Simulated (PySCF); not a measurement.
Zero-point energy (kcal/mol) of eight molecules of H, C, N, O, S and their like: PBE-D3(BJ) beside B3LYP-D3(BJ), computed with PySCF for isolated molecules in the bases named; differences from unrounded values. The eight are the first of their class met in an unordered collection, after screening for sound electronic states; none was chosen by its value. Each level has its own optimised geometry.

```tsv
molecule	basis	B3LYP-D3(BJ)
thiourea (CH₄N₂S), SMILES NC(N)=S	def2-SVP	38.19
sulfur dioxide (O2S), SMILES O=S=O	def2-TZVP	4.40
C2H7N, SMILES N(C)C	def2-TZVP	57.78
diphosphane (H4P2), SMILES PP	def2-TZVP	21.84
methoxyethene (C₃H₆O), SMILES C(=C)OC	def2-SVP	52.66
C₅H₈S, SMILES C=CC1CSC1	def2-SVP	73.21
cyclopropanecarbaldehyde (C₄H₆O), SMILES O=CC1CC1	def2-SVP	56.81
C5H10O, SMILES C=COC(C)C	def2-SVP	88.00
```

Task: Estimate the PBE-D3(BJ) values and say how PBE-D3(BJ) differs from B3LYP-D3(BJ) over the set. (The exact figures need the calculation; the answer reports its results.)

Result: 
```json
[
 {"molecule": "thiourea (CH₄N₂S), SMILES NC(N)=S", "PBE-D3(BJ)": "37.28", "difference": "-0.91"},
 {"molecule": "sulfur dioxide (O2S), SMILES O=S=O", "PBE-D3(BJ)": "4.17", "difference": "-0.23"},
 {"molecule": "C2H7N, SMILES N(C)C", "PBE-D3(BJ)": "56.22", "difference": "-1.56"},
 {"molecule": "diphosphane (H4P2), SMILES PP", "PBE-D3(BJ)": "21.19", "difference": "-0.65"},
 {"molecule": "methoxyethene (C₃H₆O), SMILES C(=C)OC", "PBE-D3(BJ)": "51.20", "difference": "-1.46"},
 {"molecule": "C₅H₈S, SMILES C=CC1CSC1", "PBE-D3(BJ)": "71.23", "difference": "-1.98"},
 {"molecule": "cyclopropanecarbaldehyde (C₄H₆O), SMILES O=CC1CC1", "PBE-D3(BJ)": "55.27", "difference": "-1.54"},
 {"molecule": "C5H10O, SMILES C=COC(C)C", "PBE-D3(BJ)": "85.63", "difference": "-2.36"}
]
```
PBE-D3(BJ) lies below B3LYP-D3(BJ) in 8 and above it in 0 of the eight; the mean signed difference is -1.34 and the largest -2.36 kcal/mol.
